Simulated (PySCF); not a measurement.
Spectrum to structure. Level of theory: PySCF 2.14.0, density-fitted response routines, TDDFT wB97X-D/def2-SVPD, vertical, gas phase, core orbitals frozen in the response, def2 core potentials past Kr. Geometries: PBE0-D3(BJ)/def2-SVP, one conformer each. Atoms past krypton carry core potentials; spin–orbit coupling is left out.

| state | E (eV) | λ (nm) | f |
| --- | --- | --- | --- |
| S1 | 6.07 | 204.1 | 0.0024 |
| S2 | 6.99 | 177.3 | 0.048 |
| S3 | 7.03 | 176.3 | 0.130 |
| S4 | 7.14 | 173.6 | 0.0016 |
| S5 | 7.58 | 163.5 | 0.012 |
| S6 | 7.76 | 159.9 | 0.0002 |
| S7 | 7.77 | 159.5 | 0.067 |
| S8 | 7.89 | 157.2 | 0.036 |
| S9 | 8.09 | 153.3 | 0.0022 |
| S10 | 8.19 | 151.3 | 0.073 |

Triplets computed (Tamm–Dancoff): 5.71, 6.33, 6.72, 7.04 eV.

Question: Which structure fits?
A. SnH2Me(OEt) (`CC[O][SnH2][CH3]`)
B. B(OCMe2)H3 (`[H]B([H])([H])<-O=C(C)C`)
C. B(OMe2)H3 (`[H]B([H])([H])<-O(C)C`)

Answer: A. Its S1 lies at 6.07 eV; the nearest of the others has S1 at 4.74 eV. S1 is HOMO→LUMO (65%), HOMO→LUMO+2 (18%). Löwdin shares by element: HOMO oxygen 59%, carbon 15% or more, hydrogen 13% or more; LUMO tin 48%, hydrogen 20% or more, oxygen 10% (atoms not listed hold the other 22%). At the same level the other candidates give, for their lowest levels:
- `[H]B([H])([H])<-O(C)C`: 7.64 eV (f 0.052); 7.95 eV (f 0.036); 8.15 eV (f 0.054); 8.41 eV (f 0.048); 8.87 eV (f 0.007); T1 7.42 eV; HOMO -9.75, LUMO 1.97 eV
- `[H]B([H])([H])<-O=C(C)C`: 4.74 eV (f 0.001); 5.26 eV (f 0.120); 5.98 eV (f 0.001); 7.63 eV (f 0.069); 7.67 eV (f 0.028); T1 4.41 eV; HOMO -9.51, LUMO -0.08 eV

Time and hardware: 3 timed runs behind this (TDDFT wB97X-D/def2-SVPD; inputs of 13 to 15 atoms) took 43 s to 3.9 min of wall time each, on one thread of AMD EPYC. The hosts were shared with other jobs.
